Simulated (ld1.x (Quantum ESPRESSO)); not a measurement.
**Scattering properties, ultrasoft potential for Fm (Z = 100)**

* Element: fermium
* Generator: ld1.x (Quantum ESPRESSO) 7.5
* Type: ultrasoft
* Functional: LDA (PZ)
* Relativity: fully relativistic
* Frozen core: [Xe] 4f14 5d10
* Valence charge: 22
* Reference configuration: 5f12 6s2 6p6 6d0 7s1.5 7p0.5
* Partial waves: 6s (bound): rcut 2.15, rcutus 2.30 bohr; 7s (bound): rcut 2.15, rcutus 2.30 bohr; 6p (bound): rcut 2.15, rcutus 2.40 bohr; 7p (bound): rcut 2.15, rcutus 2.40 bohr; 6d (bound, empty): rcut 2.50, rcutus 2.70 bohr; 6d channel at 0.2 Ry: rcut 2.50, rcutus 2.70 bohr; 5f (bound): rcut 1.00, rcutus 1.10 bohr; 5f channel at 0.95 Ry: rcut 1.00, rcutus 1.10 bohr
* Local potential: all-electron potential smoothed inside 2.05 bohr (lloc = -2)
* Core correction: none
* Augmentation charge: PSQ, inside the norm-conserving radii

Open shells are filled in proportion to 2j + 1 (rel_dist='average').

The phase is arctan(r·u′/u) with u = r·R(r), unwrapped; energies in Ry, scanned from -7 to 5 Ry. A pole is an energy at which the radial function vanishes at the test radius. The pseudo phase is shifted by a multiple of π to meet the all-electron one at the reference energy, and phase errors are pseudo minus all-electron; the curves can meet again beyond the range given. Levels narrower than the energy grid can be missing from the lists of poles.

| channel | radius (bohr) | reference energy (Ry) | poles, all-electron | poles, pseudo | unbroken range about the reference energy with phases within 0.05 rad | phase error 1 Ry above the reference energy (rad) |
| --- | --- | --- | --- | --- | --- | --- |
| s | 2.93 | -0.36 | -4.46, 2.06 | -4.46, 2.05 | above -3.8 | -0.001 |
| p1/2 | 2.93 | -0.14 | -2.69, 3.18 | -2.69, 3.03 | below 4.5 | -0.007 |
| p3/2 | 2.93 | -0.09 | -1.46, 4.38 | -1.46, 3.00 | below 1.0 | -0.031 |
| d3/2 | 2.93 | -0.12 | 0.82 | 0.71, 0.88 | below 0.7 | -3.128 |
| d5/2 | 2.93 | -0.09 | 1.00 | 1.00 | below 2.7 | -0.000 |
| f5/2 | 2.93 | -0.52 | -0.47, 3.95 | -0.47, 3.96 | the whole range | +0.000 |
| f7/2 | 2.93 | -0.37 | -0.32, 4.03 | -0.32, 4.04 | the whole range | +0.000 |

A Bessel basis up to 400 Ry misses an occupied level by 0.02 Ry, so cutoffs and ghosts were not judged. Its overlap operator is not positive definite in a basis up to 400 Ry (lowest eigenvalue s -0.15), so the file is unfit for use: the generalised eigenproblem breaks down once the basis is large enough, and its test numbers describe a broken file.

Phases in the f5/2 channel:

```tsv
E (Ry)	all-electron	pseudo
-7.00	1.447	1.447
-6.74	1.445	1.445
-6.48	1.443	1.443
-6.22	1.440	1.440
-5.96	1.438	1.438
-5.70	1.435	1.435
-5.44	1.432	1.432
-5.18	1.429	1.429
-4.92	1.426	1.426
-4.66	1.422	1.422
-4.40	1.419	1.419
-4.14	1.414	1.414
-3.88	1.410	1.410
-3.62	1.405	1.405
-3.36	1.400	1.400
-3.10	1.394	1.394
-2.84	1.387	1.387
-2.58	1.380	1.380
-2.32	1.371	1.371
-2.06	1.361	1.361
-1.80	1.350	1.350
-1.54	1.335	1.335
-1.28	1.316	1.316
-1.02	1.287	1.287
-0.76	1.216	1.216
-0.50	-1.435	-1.435
-0.24	-1.802	-1.802
0.02	-1.864	-1.864
0.28	-1.917	-1.917
0.54	-1.981	-1.981
0.80	-2.070	-2.070
1.06	-2.212	-2.212
1.32	-2.466	-2.466
1.58	-2.950	-2.949
1.84	-3.612	-3.612
2.10	-4.074	-4.074
2.36	-4.317	-4.316
2.62	-4.452	-4.452
2.88	-4.538	-4.537
3.14	-4.598	-4.597
3.40	-4.642	-4.642
3.66	-4.678	-4.677
3.92	-4.709	-4.708
4.18	-4.736	-4.735
4.44	-4.762	-4.761
4.70	-4.788	-4.786
4.96	-4.815	-4.812
```

The run behind this took 5.7 s on one thread (processor not recorded).
